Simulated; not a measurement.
Species: OV0 centre in C33OH36, charge 0, gas phase. Level: B3LYP-D3(BJ)/def2-SVP // PBE-D3(BJ)/def2-SVP. B3LYP has the VWN-RPA correlation part, as in Gaussian.  1 Ha = 627.51 kcal/mol.

```json
[
 {"state": "restricted singlet", "geometry": "restricted singlet", "total energy (Ha)": "-1353.47022", "<S²>": "0.00"},
 {"state": "broken-symmetry singlet", "geometry": "restricted singlet", "total energy (Ha)": "-1353.48699", "<S²>": "0.89"},
 {"state": "triplet", "geometry": "triplet", "total energy (Ha)": "-1353.50276", "<S²>": "2.02"}
]
```

Task: How much does spin polarisation lower the singlet? Give singlet minus triplet from the broken-symmetry energy, then after Yamaguchi's approximate spin projection, and say which state lies lower.

Result: Restricted minus broken-symmetry singlet: 10.5 kcal/mol. Broken-symmetry singlet minus triplet: 9.90 kcal/mol. The projection scales this by <S²>T / (<S²>T − <S²>BS) = 2.02 / 1.13 = 1.79, which gives 17.7 kcal/mol, so the triplet lies lower at this level. The projection assumes that the triplet alone contaminates the singlet, and the two geometries differ; the broken-symmetry state wasn't relaxed, which puts the singlet too high.
